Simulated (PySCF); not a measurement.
The PySCF input:
```python
from pyscf import gto, scf, dft

mol = gto.M(
    atom='''
C     0.846922    1.666202   -0.087472
C     0.098797    0.626242    0.042347
C    -0.689093   -0.455535    0.180704
C    -0.314503   -1.747230   -0.104834
H     1.478742    2.032736    0.712299
H     0.890577    2.241590   -1.004097
H    -1.695126   -0.277397    0.547122
H     0.671379   -1.971071   -0.469908
H    -0.998312   -2.563934    0.030112
''',
    basis='6-31g',
    charge=0,
    spin=1,
    verbose=4,
)

mf = dft.UKS(mol)
mf.xc = 'bp86'
mf.kernel()
```

### Question
Predict the <S^2> from BP86/6-31G (PySCF).

### Answer
0.764

### Question
What total energy does BP86/6-31G give?

### Answer
-155.2854 Eh

### Question
Predict the nuclear repulsion energy at this geometry, which depends on neither functional nor basis.

### Answer
96.6893 Eh

The total energy and <S^2> belong to the state on which the SCF converged, which isn't shown to be the lowest.
